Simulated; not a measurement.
The gradient vanishes at this geometry of [H3Si2]+.

```xyz
5

Si     1.3377    -0.7065    -0.0044
Si    -0.7926     0.0023     0.0127
H      2.4572     0.2654    -0.0459
H     -1.1327     1.4367    -0.0166
H     -1.8696    -0.9980     0.0542
```
Charge +1, spin multiplicity 3.

**Question.** Is this stationary point a minimum or a saddle point for r2SCANh/def2-TZVP, unrestricted as run? Give the evidence from the Hessian.

**Answer.** Minimum. Harmonic wavenumbers (cm⁻¹): 384, 441, 495, 501, 637, 892, 2236, 2273, 2329. At this level the state lies 0.310 eV above the minimum found at multiplicity 1, which is a different structure, with one hydrogen bridging the Si–Si bond. At this point <S²> = 2.01.
